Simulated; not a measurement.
Geometry (Å), basis def2-TZVP:
```xyz
2

Si     0.00000     0.00000    -0.10197
H      0.00000     0.00000     1.42756
```

Output of a run of the program:

```
WARN dft: RAYON_NUM_THREADS=1 ignored (pool sized by the plan → 1); use --threads N
Functional definition: r2SCAN
integrals: 0.01 GiB planned
296 factors; their error is unknown
mean field: 0.10 GiB planned
mean field evaluation 1: about -7889.7135 eV, gradient 6.7e0 eV
mean field evaluation 2: about -7889.9530 eV, gradient 4.0e0 eV
mean field evaluation 4: about -7890.1090 eV, gradient 2.5e-1 eV
mean field evaluation 8: about -7890.1024 eV, gradient 2.1e-3 eV
mean field evaluation 16: about -7890.1024 eV, gradient 1.1e-5 eV
mean field evaluation 32: about -7889.2567 eV, gradient 4.4e0 eV
mean field -7890.10235975 eV, -289.9559136172 hartree, gradient 2.1e-6 eV, S^2 0.760706; 2 other end points of the search recorded, 0 dependent functions left out
the calculation of the forces begins
reference -7890.10237013 eV, -289.9559139987 hartree; 8, 7 occupied and 35, 36 virtual orbitals, 296 factors
relax step   1: F+E_penalty+E_count = -7890.10235975 eV  Δ(F+E_penalty+E_count) = +0.000e0 eV  max|allowed force component| = 7.191e-3 eV/Å  Δτ_max = 0.0000 Å  (79 SCF iters, accepted)
these checks for a lower state are left out or cut short: starts, cluster_reference, orbital_swaps, neighbouring_geometries, increment
integrals: 0.01 GiB planned
296 factors; their error is unknown
mean field: 0.10 GiB planned
mean field -7890.10236138 eV, -289.9559136772 hartree, gradient 2.8e-6 eV, S^2 0.760707; 0 other end points of the search recorded, 0 dependent functions left out
the calculation of the forces begins
reference -7890.10237176 eV, -289.9559140587 hartree; 8, 7 occupied and 35, 36 virtual orbitals, 296 factors
relax step   2: F+E_penalty+E_count = -7890.10236138 eV  Δ(F+E_penalty+E_count) = -1.632e-6 eV  max|allowed force component| = 2.008e-3 eV/Å  Δτ_max = 0.0002 Å  (36 SCF iters, accepted)
integrals: 0.01 GiB planned
296 factors; their error is unknown
mean field: 0.10 GiB planned
mean field evaluation 64: about -7889.8830 eV, gradient 4.0e0 eV
mean field -7890.10236138 eV, -289.9559136772 hartree, gradient 2.8e-6 eV, S^2 0.760707; 3 other end points of the search recorded, 0 dependent functions left out
the calculation of the forces begins
reference -7890.10237176 eV, -289.9559140587 hartree; 8, 7 occupied and 35, 36 virtual orbitals, 296 factors
Total energy: -7890.10237176 eV, -289.9559140587 hartree
Atom 0 at    -0.000000    -0.000000    -0.102146 Å, force     0.000000    -0.000000    -0.002008 eV/Å
Atom 1 at     0.000000     0.000000     1.427740 Å, force    -0.000000     0.000000     0.002008 eV/Å
Dipole moment:     0.000000    -0.000000     0.032661 e Å
```

Q: Write an input that produces this run.

A: This is not unique; one that fits is 
Input:
```yaml
crystal:
  periodic: [false, false, false]
  atoms:
    - {symbol: Si, position_ang: [-0.00000000, -0.00000000, -0.10196874]}
    - {symbol: H, position_ang: [0.00000000, 0.00000000, 1.42756239]}
basis:
  gaussian:
    orbitals: def2-TZVP
hamiltonian:
  xc: {name: r2SCAN}
magnetization: {spin_polarized: true, initial_magnetization: 1}
relax: {f_tol: 0.003, max_steps: 100}
```
